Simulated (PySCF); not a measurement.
A species of formula C3H4F2Si has this rotational fingerprint, computed with PySCF 2.14.0, PBE0-D3(BJ)/def2-SVP geometry optimisation, gas phase:

| Property | Result |
| --- | --- |
| Rotational constants | A = 12206, B = 891.4, C = 843.6 MHz |
| Dipole components | \|μa\| = 0.67 D, \|μb\| = 0.48 D, \|μc\| = 0.04 D |
| Inertial defect | -9.33 u·Å² |
| κ | -0.99 |

Question: Which structure is it? (One computed conformer of each.)
A. `FC(F)C#C[SiH3]`
B. `FCC#C[SiH2]F`

Answer: B. It is FCC#C[SiH2]F, a near-prolate asymmetric top, point group Cs. The candidates at the same level (rigid rotor, commonest isotopes):

| SMILES | A (MHz) | B (MHz) | C (MHz) | μa (D) | μb (D) | μc (D) | Δ (u·Å²) | point group | rotor |
| --- | --- | --- | --- | --- | --- | --- | --- | --- | --- |
| FCC#C[SiH2]F | 12206 | 891.4 | 843.6 | 0.67 | 0.48 | 0.04 | -9.33 | Cs | near-prolate asymmetric top |
| FC(F)C#C[SiH3] | 8797 | 1007 | 934.4 | 1.45 | 0.00 | 1.28 | -18.24 | – | near-prolate asymmetric top |

`FC(F)C#C[SiH3]` has A 28 % too low. No structure here is proved a minimum.

Of two timed runs behind this (PBE0-D3(BJ)/def2-SVP geometry optimisation; inputs of 10 atoms), the shorter took 29 s of wall time and the longer 38 s, on one thread of Arm Neoverse V1. The hosts were shared, so the times are rough.
